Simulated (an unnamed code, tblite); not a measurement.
Removing and adding an electron: GaMe2Ph (C8H11Ga). Charge 0, multiplicity 1. Geometry: PBE-D4/def2-SVP. The unnamed code, gas phase; energy differences of separate SCF runs; the oxidised species was run as a doublet alone; the reduced species was run as a doublet alone.

```xyz
20

Ga   -0.5816   -0.5917    1.3348
C     0.4701   -0.3636    3.0014
H     0.8868    0.6621    3.0756
H     1.3334   -1.0634    2.9947
H    -0.1270   -0.5720    3.9109
C    -2.3288   -1.5291    1.2650
H    -2.3823   -2.2119    0.3920
H    -3.1448   -0.7846    1.1430
H    -2.5354   -2.1107    2.1848
C     0.1497    0.1517   -0.3436
C    -0.5829    0.0892   -1.5529
C    -0.0690    0.6206   -2.7467
C     1.2002    1.2226   -2.7548
C     1.9487    1.2948   -1.5682
C     1.4243    0.7661   -0.3778
H    -1.5783   -0.3862   -1.5649
H    -0.6565    0.5631   -3.6770
H     1.6077    1.6380   -3.6901
H     2.9440    1.7675   -1.5734
H     2.0216    0.8375    0.5470
```

The xTB rows come from tblite. HOMO above LUMO, or a gap near zero within one spin, warns that the state may not be the lowest or that an electron is smeared out.

```tsv
level	−HOMO (eV)	vertical IE (eV)	−LUMO (eV)	vertical EA (eV)	HOMO–LUMO gap (eV)	IE − EA (eV)	remarks
GFN1-xTB	10.87	13.22	7.14	4.57	3.73	8.65	–
GFN2-xTB	10.05	12.49	6.34	–	3.71	–	–
PBE-D4/def2-TZVP	6.21	8.59	1.99	-0.07	4.23	8.67	HOMO above zero (-1 doublet), gap within one spin near zero (+1 doublet)
B97M-V/def2-TZVP	6.34	8.66	1.87	-0.24	4.48	8.90	HOMO above zero (-1 doublet), gap within one spin near zero (+1 doublet)
PBE0-D4/def2-TZVP	7.18	8.90	1.18	-0.19	6.00	9.09	HOMO above zero (-1 doublet)
```

Relaxing the reduced species (PBE-D4/def2-SVP) changes its energy by -0.19 eV at PBE-D4/def2-TZVP, so the adiabatic electron affinity to this nearest minimum is 0.11 eV. At PBE0-D4/def2-TZVP it is 0.02 eV. The highest occupied level of the relaxed charge -1 doublet lies above zero (up to 1.57 eV). By energy differences its removal costs 0.11 eV (each at its own geometry, to the charge 0 singlet, at PBE-D4/def2-TZVP); self-interaction error and the lack of diffuse functions both raise the level.     A HOMO above zero means that the electron is unbound at that level or that self-interaction error raises the level; the energy of removing that electron tells which. Raw xTB energy differences between charge states are shifted by several eV; the methods need an empirical correction for them. Sets without diffuse functions give affinities that are too small. A negative affinity means that the extra electron isn't bound; its size then hangs on the basis.

Wall time of the runs with 20 atoms in the input: PBE-D4/def2-TZVP single point in the unnamed code (4 runs), 3.6 to 8.5 s each on one NVIDIA H100 GPU, with 2 threads; B97M-V/def2-TZVP single point in the unnamed code (3 runs), 3.5 to 21 s each on one NVIDIA H100 GPU, with 2 threads; PBE0-D4/def2-TZVP single point in the unnamed code (3 runs), 8.5 to 13 s each on one NVIDIA H100 GPU, with 2 threads. They ran on 2 threads of AMD EPYC 7R13, plus one NVIDIA H100 GPU. Each time covers all that its run computed. The hosts and some GPUs were shared, and the unnamed code was a development build.
